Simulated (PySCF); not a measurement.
C4H8BF, SMILES B(C)(C)/C=C\F.

Geometry: B3LYP-D3(BJ)/def2-SVP. The structure was generated by enumeration; whether it is a known compound was not checked. Other conformers were not sampled.

Two levels are set side by side: PBE/def2-TZVP (PySCF) and M06-2X/def2-TZVP (PySCF). Same geometry, gas phase. Differences are taken from unrounded values.

```csv
quantity,M06-2X,PBE,PBE minus M06-2X
orbital gap (eV),8.58,4.35,-4.23
highest occupied level (eV),-9.11,-6.69,2.41
lowest empty level (eV),-0.53,-2.34,-1.81
dipole moment (D),1.20,1.09,-0.11
mean polarisability (bohr³),63.3,66.9,3.7
```

Without exact exchange PBE keeps part of each electron's self-repulsion, which lifts occupied levels and narrows the gap. PBE's more diffuse valence density responds more strongly to a field. Differences between two approximate levels are no errors against the true value.

Rough cost on one machine, each run with all the roots and properties that it gave: M06-2X against PBE about 4 times.
